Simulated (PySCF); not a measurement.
# Assigning NMR signals

Cartesian coordinates in Å; atom numbers follow the order of the lines, from 1:
```xyz
18

C    -1.3852   -1.3963   -0.5379
C    -0.1987   -0.6302   -0.0661
C     1.0462   -0.9498   -0.4089
C     2.2806   -0.2592    0.0815
F     3.3786   -0.7470   -0.4990
F     2.4515   -0.4079    1.4130
F     2.2831    1.0680   -0.1347
C    -0.5028    0.5496    0.8309
F    -1.5114    0.2428    1.7051
C    -0.9788    1.7613   -0.0027
F    -0.9728    2.8847    0.7126
F    -2.2197    1.5925   -0.4666
F    -0.1932    1.9590   -1.0659
H    -1.0851   -2.2339   -1.1588
H    -2.0564   -0.7518   -1.1038
H    -1.9435   -1.7643    0.3223
H     1.2446   -1.7811   -1.0670
H     0.3544    0.8700    1.4344
```

Theoretical values (PySCF): PBE0/pcSseg-1 with gauge-including orbitals, coordinates at the GFN2-xTB level. No solvent model, averaged over atoms made equivalent by symmetry, fast rotation or ring inversion, non-relativistic Hamiltonian, one computed conformer.

Chemical shifts δ = σref − σ; ¹³C (σref 186.93), ¹H (σref 31.72) against TMS, all at this level.

Q: Assign these signals to the numbered atoms. ¹³C{¹H} NMR (computed): δ 155.2 (C), 131.1 (C), 131.1 (CH), 131.0 (C), 92.1 (CH), 20.6 (CH3).

A: 
```tsv
δ (ppm)	atoms	environment	reason
155.2	C2	fully substituted alkene carbon	as expected for a trigonal carbon in a double bond
131.1	C10	CF3 carbon	3 electronegative neighbours deshield it
131.1	C3	alkene CH	as expected for a trigonal carbon in a double bond
131.0	C4	CF3 carbon	3 electronegative neighbours deshield it
92.1	C8	allylic sp3 CH bonded to F	pulled downfield by the heteroatom
20.6	C1	allylic methyl carbon	aliphatic region, no heteroatom directly attached
```

C10 and C3; C3 and C4 lie closer than the usual error of such a calculation, so a measured spectrum could show them in the other order.

Q: Assign these signals to the numbered atoms. ¹H NMR (500 MHz, computed): δ 6.16 (m, 1H), 6.09 (m, 1H), 2.28 (s, 3H).

A: 
| δ (ppm) | atoms | environment | reason |
| --- | --- | --- | --- |
| 6.16 | H17 | hydrogen on an alkene CH | a vinylic proton, deshielded by the sp2 carbon and the C=C anisotropy |
| 6.09 | H18 | hydrogen on an allylic sp3 CH bonded to F | its carbon carries F, which withdraws density |
| 2.28 | H14/H15/H16 | hydrogen on an allylic methyl carbon | allylic position |

H17 and H18 lie closer than the usual error of such a calculation, so a measured spectrum could show them in the other order.

Splittings by ¹⁹F in the carbon and heteronuclear signals aren't shown, as no couplings were computed. Shifts are as computed. Against solution values, carbons near 30 ppm lie about +3 ppm off and those near 130 ppm about +5 ppm. Of 1211 compounds with measured shifts, 218 miss one by over three times the rms of a fit or turn the order of signals round; such compounds aren't used in these exercises. No couplings were computed; multiplicities are counted from neighbouring protons, with m where these are inequivalent, close in shift, in a saturated or five-membered ring or joined by F or P, and br s for small geminal =CH2 splittings.

Time and hardware: the PBE0/pcSseg-1 NMR shielding run behind this (18 atoms in its input) took 57 s of wall time on one thread of Arm Neoverse V1, with a peak memory of 1.1 GiB. The host was shared, so the time is rough.
